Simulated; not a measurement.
Reactions of `[SiH3]CC1[SiH2][SiH2]1`.

Gas-phase electronic energies from the program, PBE0-D4/def2-TZVP geometries. CCSD(T)/CBS is the MP2 limit (def2-TZVPP, def2-QZVPP) plus CCSD(T) − MP2 in def2-TZVPP, frozen cores. This one scheme is used for every species. DFT in def2-TZVPP. Elements past krypton have def2 core potentials. For Br, Sb outer-core shells are correlated without core-valence functions, which leaves a few kJ/mol of doubt a bond. Scalar relativity is left out up to krypton. Each species was taken in one conformer, which may not be the lowest. Close contacts that the SMILES don't draw, and that count in the energies: O···B 1.68 Å in `BCO`.

```
                                                                                reaction  CCSD(T)/CBS(def2) (kcal/mol)
               `[SiH3]CC1[SiH2][SiH2]1` + `OB(O)O` → `OB(O)OC[SiH3]` + `C1[SiH2][SiH2]1`                          17.3
                     `[SiH3]CC1[SiH2][SiH2]1` + `OBF` → `FBOC[SiH3]` + `C1[SiH2][SiH2]1`                          13.6
`[SiH3]CC1[SiH2][SiH2]1` + `[NH2][SbH][OH]` → `[OH][SbH][NH][SiH3]` + `CC1[SiH2][SiH2]1`                         -16.3
       `[SiH3]CC1[SiH2][SiH2]1` + `CN[SiH2]F` → `CN([SiH3])[SiH2]F` + `CC1[SiH2][SiH2]1`                         -13.5
                   `[SiH3]CC1[SiH2][SiH2]1` + `OBCl` → `[SiH3]OBCl` + `CC1[SiH2][SiH2]1`                             ?
         `[SiH3]CC1[SiH2][SiH2]1` + `OC[SiH2]S` → `[SiH3]OC[SiH2]S` + `CC1[SiH2][SiH2]1`                         -22.3
                     `[SiH3]CC1[SiH2][SiH2]1` + `BCO` → `BCO[SiH3]` + `CC1[SiH2][SiH2]1`                         -21.6
                      `[SiH3]CC1[SiH2][SiH2]1` + CH₃OH → `COC1[SiH2][SiH2]1` + `C[SiH3]`                             ?
     `[SiH3]CC1[SiH2][SiH2]1` + `N[SiH](F)Br` → `F[SiH](Br)N[SiH3]` + `CC1[SiH2][SiH2]1`                             ?
                         `[SiH3]CC1[SiH2][SiH2]1` + NH₃ → `NC1[SiH2][SiH2]1` + `C[SiH3]`                          10.2
```

Question: Fill in the missing values. (An estimate is asked.)

Answer: The calculation gave: `[SiH3]CC1[SiH2][SiH2]1` + `OBCl` → `[SiH3]OBCl` + `CC1[SiH2][SiH2]1`: -21.6 kcal/mol; `[SiH3]CC1[SiH2][SiH2]1` + CH₃OH → `COC1[SiH2][SiH2]1` + `C[SiH3]`: +11.3 kcal/mol; `[SiH3]CC1[SiH2][SiH2]1` + `N[SiH](F)Br` → `F[SiH](Br)N[SiH3]` + `CC1[SiH2][SiH2]1`: -14.3 kcal/mol.

Largest T1 diagnostic: 0.014, for `[NH2][SbH][OH]`.

Wall times of runs on species here (4 to 15 atoms): PBE0-D4/def2-TZVPP single point (24 runs), 0.46 to 6 s each on 2 to 4 threads, plus one NVIDIA H100 GPU for 2 of the runs; MP2/def2-QZVPP single point (16 runs), 3 to 57 s each on 2 to 4 threads, plus one NVIDIA H100 GPU for 2 of the runs; CCSD(T)/def2-TZVPP single point (24 runs), 1.6 s to 9.4 min each on 2 to 4 threads, plus one NVIDIA H100 GPU for 6 of the runs; PBE0-D4/def2-TZVP vibrational analysis (16 runs), 7.5 s to 4.9 min each on 2 to 4 threads. They ran on various AMD EPYC, Arm Neoverse and Intel Xeon processors (where recorded). Some hosts and some GPUs were shared, and the program was a development build.
